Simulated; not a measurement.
Gas-phase electronic energies from the program, PBE0-D4/def2-TZVP geometries. CBS: MP2 limit from def2 TZ/QZ plus the TZ coupled-cluster correction, frozen cores. DFT in def2-TZVPP. Each species was taken in one conformer, which may not be the lowest.

Consider the substitution at a C–N bond: `C[N](C)[AlH][Cl]` + `C=C(O)S` → `C=C(S)OC` + `C[NH][AlH][Cl]`.

| level | ΔE (eV) |
| --- | --- |
| r2SCAN-D4 | 0.11 |
| ωB97M-V | 0.12 |

Problem. What does CCSD(T)/CBS give? (Best estimate.)

Solution. Computed: +0.13 eV. The listed levels differ from it by -0.02, -0.01 eV.

Largest T1 diagnostic among the species: 0.012.

In def2-TZVPP, CCSD(T) changes the Hartree–Fock value by +0.10 eV (the triples alone add +0.01 eV) and MP2 changes it by +0.11 eV.

CCSD(T)/CBS has its own doubt, a few kJ/mol and more with outer-core shells, so smaller differences from it don't rank the levels.

Wall times of runs on species here: PBE0-D4/def2-TZVP vibrational analysis (3 runs), 1.7 to 4.2 min each. They ran on 2 to 4 threads of Arm Neoverse V1 or Arm Neoverse V2 (where recorded). Some shared hosts; development build.
